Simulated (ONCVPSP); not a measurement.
Plane-wave convergence, ONCV potential for Cs

ONCVPSP 4.0.1 input, shortened (lines: element, Z, core and valence counts, functional; n l f; lmax; l rc ep ncon nbas qcut; lloc lpopt rc5 dvloc0; l nproj debl; icmod fcfact rcfact), PBE, scalar-relativistic:

```
  Cs 55.00   11    1        4      upf
    1    0    2.00
    2    0    2.00
    2    1    6.00
    3    0    2.00
    3    1    6.00
    3    2   10.00
    4    0    2.00
    4    1    6.00
    4    2   10.00
    5    0    2.00
    5    1    6.00
    6    0    1.00
    2
    0    4.00    0.00    4    6    1.60
    1    4.10    0.06    4    8    1.70
    2    3.25    0.06    3    6    3.30
    4    2    2.50   -1.00
    0    3    2.50
    1    1    1.00
    2    2    3.20
    3    1.75    1.20
```

In the d channel the program set the typed energies aside and used 0.050, 3.250 Ha.

**Question.** For each optimised wave give the share of its norm inside rc, the residual kinetic energy above qcut (Ha) and the cutoffs (Ha) for errors of 10, 1, 0.1 and 0.01 mHa per electron.

**Answer.**

```tsv
wave	norm inside rc	residual KE	10 mHa	1 mHa	0.1 mHa	0.01 mHa
6s	0.207	1.2e-04	0.3	0.8	1.7	4.7
s projector 2	0.184	6.8e-01	5.4	7.0	8.8	11.0
s projector 3	0.152	1.2e+00	8.9	11.2	14.3	20.2
p projector 1	0.233	2.2e-03	0.5	4.2	11.4	15.3
d projector 1	0.588	2.3e-05	2.9	4.0	5.0	6.6
d projector 2	0.163	1.2e-02	5.4	7.0	16.9	25.8
```

The occupied waves need 0.8 Ha and 1.7 Ha for 1 and 0.1 mHa. The cutoffs count occupied waves only; projector 3 of the s channel, the hardest unoccupied one, needs 11 Ha at the loose tolerance. Note: ghosts flagged at negative energy: p at -5.8 eV; GHOST(+) flagged for s at 66.4 eV, s at 179.9 eV. A true bound ghost makes a file unfit for plane-wave use. 1 of 2 tests not solved or not reliable.

The ONCVPSP run behind this needed 3.7 s on one thread (processor not recorded).
